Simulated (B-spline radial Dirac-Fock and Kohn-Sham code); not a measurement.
# Elastic and transport cross sections of protactinium for electrons

The computed values come from a B-spline atomic structure program: relativistic (Dirac) partial waves in the static field of the Dirac-Fock atom with Furness-McCarthy exchange, without polarisation or absorption potentials. σ_tr1 and σ_tr2 weight the cross section with 1 − P₁ and 1 − P₂ of cos θ; "backward" is the share scattered beyond 90°.

```tsv
energy (eV)	σ (a₀²)	σ_tr1 (a₀²)	σ_tr2 (a₀²)	σ/σ_tr1	backward (%)
5110	6.82	0.479	0.594	14.3	2.5
5400	6.62	0.446	0.562	14.8	2.4
6300	6.06	0.364	0.481	16.7	2.0
10000	?	?	?	?	?
11900	4.19	0.152	0.237	27.5	1.1
14400	3.73	0.116	0.189	32.1	0.89
16900	3.39	0.0925	0.155	36.6	0.76
18400	3.21	0.0818	0.139	39.3	0.70
20000	3.05	0.0725	0.125	42.1	0.64
20100	3.04	0.0720	0.124	42.3	0.64
22900	2.81	0.0595	0.105	47.2	0.56
30000	2.37	0.0400	0.0738	59.3	0.42
35100	2.15	0.0317	0.0598	67.8	0.36
35600	2.13	0.0311	0.0587	68.7	0.35
42200	1.92	0.0241	0.0466	79.5	0.29
```

**Question.** Fill in the row for 10 keV.

**Answer.** σ = 4.64 a₀², σ_tr1 = 0.194 a₀², σ_tr2 = 0.291 a₀², σ/σ_tr1 = 23.9, backward 1.3 %. The ratio σ/σ_tr1 is roughly the number of elastic collisions that randomise the direction.
